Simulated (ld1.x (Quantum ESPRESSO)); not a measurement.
# Plane-wave convergence, PAW potential for Ga (Z = 31)

```json
{
  "Element": "Ga",
  "Generator": "ld1.x (Quantum ESPRESSO) 7.5",
  "Type": "PAW",
  "Functional": "revPBE",
  "Relativity": "scalar-relativistic",
  "Frozen core": "[Ar]",
  "Valence charge": "13",
  "Reference configuration": "3d10 4s0 4p0 (charge +3)",
  "Partial waves": "4s (bound, empty): rcut 1.25, rcutus 1.55 bohr; 4s channel at 2 Ry: rcut 1.25, rcutus 1.55 bohr; 4p (bound, empty): rcut 1.15, rcutus 1.55 bohr; 4p channel at -0.85 Ry: rcut 1.15, rcutus 1.55 bohr; 3d (bound): rcut 1.05, rcutus 1.40 bohr; 3d channel at -2 Ry: rcut 1.05, rcutus 1.40 bohr",
  "Local potential": "all-electron potential smoothed inside 1.10 bohr (lloc = -1)",
  "Core correction": "a·sin(br)/r model core inside 1.30 bohr",
  "Augmentation charge": "BESSEL, radius 1.00 bohr"
}
```

The pseudo-atom Hamiltonian at the reference potential is diagonalised in spherical Bessel functions j_l(qr) that vanish at 20 bohr, with q² up to the cutoff. All-electron valence levels (Ry): 4s -2.6767, 4p -1.9959, 3d -3.8486.

Q: How do the lowest levels (Ry) of each channel move with the cutoff, and are there ghosts?

A:

```json
{"cutoff (Ry)": "8", "s #1": "-2.6507", "s #2": "-1.0793", "s #3": "-0.5861", "p #1": "-2.0048", "p #2": "-0.8756", "d #1": "-1.9025", "f #1": "-0.6174", "Σ f·Δε (mRy)": "19460.8"}
{"cutoff (Ry)": "15", "s #1": "-2.6739", "s #2": "-1.0854", "s #3": "-0.5876", "p #1": "-2.0051", "p #2": "-0.8779", "d #1": "-2.9879", "f #1": "-0.6194", "Σ f·Δε (mRy)": "8607.2"}
{"cutoff (Ry)": "21", "s #1": "-2.6781", "s #2": "-2.2745", "s #3": "-1.0857", "p #1": "-2.7624", "p #2": "-1.9896", "d #1": "-3.5410", "f #1": "-0.6197", "Σ f·Δε (mRy)": "3075.9"}
{"cutoff (Ry)": "35", "s #1": "-4.6335", "s #2": "-2.6766", "s #3": "-1.0867", "p #1": "-6.2259", "p #2": "-1.9958", "d #1": "-3.8107", "f #1": "-0.6200", "Σ f·Δε (mRy)": "379.1"}
{"cutoff (Ry)": "50", "s #1": "-5.4193", "s #2": "-2.6767", "s #3": "-1.0868", "p #1": "-6.6584", "p #2": "-1.9960", "d #1": "-3.8466", "f #1": "-0.6200", "Σ f·Δε (mRy)": "20.4"}
{"cutoff (Ry)": "70", "s #1": "-5.5796", "s #2": "-2.6768", "s #3": "-1.0868", "p #1": "-6.7333", "p #2": "-1.9960", "d #1": "-3.8480", "f #1": "-0.6200", "Σ f·Δε (mRy)": "6.5"}
{"cutoff (Ry)": "90", "s #1": "-5.6013", "s #2": "-2.6768", "s #3": "-1.0868", "p #1": "-6.7438", "p #2": "-1.9960", "d #1": "-3.8485", "f #1": "-0.6200", "Σ f·Δε (mRy)": "1.2"}
{"cutoff (Ry)": "120", "s #1": "-5.6055", "s #2": "-2.6768", "s #3": "-1.0869", "p #1": "-6.7465", "p #2": "-1.9960", "d #1": "-3.8485", "f #1": "-0.6200", "Σ f·Δε (mRy)": "0.6"}
{"cutoff (Ry)": "400", "s #1": "-5.6058", "s #2": "-2.6768", "s #3": "-1.0869", "p #1": "-6.7466", "p #2": "-1.9960", "d #1": "-3.8486", "f #1": "-0.6200", "Σ f·Δε (mRy)": "0.0"}
```

Result: ghost states, extra bound levels that the all-electron valence spectrum of the same l lacks: p at -91.8 eV, s at -76.3 eV (a true bound ghost makes a file unfit for plane-wave use); 10 mRy is reached at 55 Ry and 1 mRy at 100 Ry.

Run time: the calculation behind this took 3.3 s (wall time) on one thread (processor not recorded).
